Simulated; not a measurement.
`[CH3][Al]([SiH3])[SiH3]` + `OC(O)=S` → `OC(=S)O[SiH3]` + `[CH3][AlH][SiH3]`  (cleavage of the Si–Al bond)

Calculated with an electronic-structure code (gas phase, PBE0-D4/def2-TZVP geometries, no zero-point term in ΔE). CCSD(T)/CBS adds triple-zeta CCSD(T) − MP2 to the extrapolated MP2 energy (def2 sets, frozen cores). Functionals use def2-TZVPP. B3LYP here is the variant with VWN-RPA as its local correlation; programs differ in this. Each species was taken in one conformer, which may not be the lowest.

| level | ΔE (kJ/mol) | difference from CCSD(T)/CBS |
| --- | --- | --- |
| PBE-D4 | -61.3 | 24.7 |
| r2SCAN-D4 | -78.0 | 8.0 |
| PBE0-D4 | -67.9 | 18.1 |
| B3LYP-D4 | -84.7 | 1.3 |
| ωB97X-V | -84.8 | 1.2 |
| ωB97M-V | -90.1 | -4.1 |
| B2PLYP | -87.9 | -1.9 |
| PBE | -59.3 | 26.7 |
| r2SCAN | -77.9 | 8.1 |
| PBE0 | -66.5 | 19.5 |
| B3LYP | -81.1 | 4.9 |
| HF/def2-TZVPP | -102.5 | -16.5 |
| MP2/def2-TZVPP | -94.5 | -8.5 |
| SCS-MP2/def2-TZVPP | -96.8 | -10.8 |
| CCSD/def2-TZVPP | -85.9 | 0.1 |
| CCSD(T)/def2-TZVPP | -84.4 | 1.6 |
| HF/def2-QZVPP | -104.2 | -18.2 |
| MP2/def2-QZVPP | -96.0 | -10.0 |
| SCS-MP2/def2-QZVPP | -98.0 | -12.0 |
| HF/CBS(def2) | -104.4 | -18.4 |
| MP2/CBS(def2) | -96.1 | -10.1 |
| CCSD/CBS(def2) | -87.6 | -1.6 |
| CCSD(T)/CBS | -86.0 | 0 |

Largest T1 diagnostic among the species: 0.016.

The D4 term adds −3.6 kJ/mol with B3LYP and −1.4 kJ/mol with PBE0; it sums over pairs of atoms, weighted by their polarisabilities, and B3LYP, whose exchange is more repulsive, gets the larger term. From PBE to PBE0 (25 % exact exchange), in def2-TZVPP and without D4, ΔE moves by −7.2 kJ/mol. In def2-TZVPP, CCSD(T) changes the Hartree–Fock value by +18.1 kJ/mol (the triples alone add +1.6 kJ/mol) and MP2 changes it by +8.0 kJ/mol.

CCSD(T)/CBS has its own doubt, a few kJ/mol and more with outer-core shells, so smaller differences from it don't rank the levels.

Wall times of runs on species here (6 to 13 atoms): PBE-D4/def2-TZVPP single point (4 runs), 1.1 to 2.8 s each on 2 to 4 threads, plus one NVIDIA H100 GPU for one of the runs; PBE0-D4/def2-TZVP vibrational analysis (3 runs), 34 s to 1.8 min each on 2 threads, plus one NVIDIA H100 GPU for one of the runs. They ran on various AMD EPYC, Arm Neoverse and Intel Xeon processors (where recorded). Some hosts and some GPUs were shared, so the times are rough. The program was a development build.
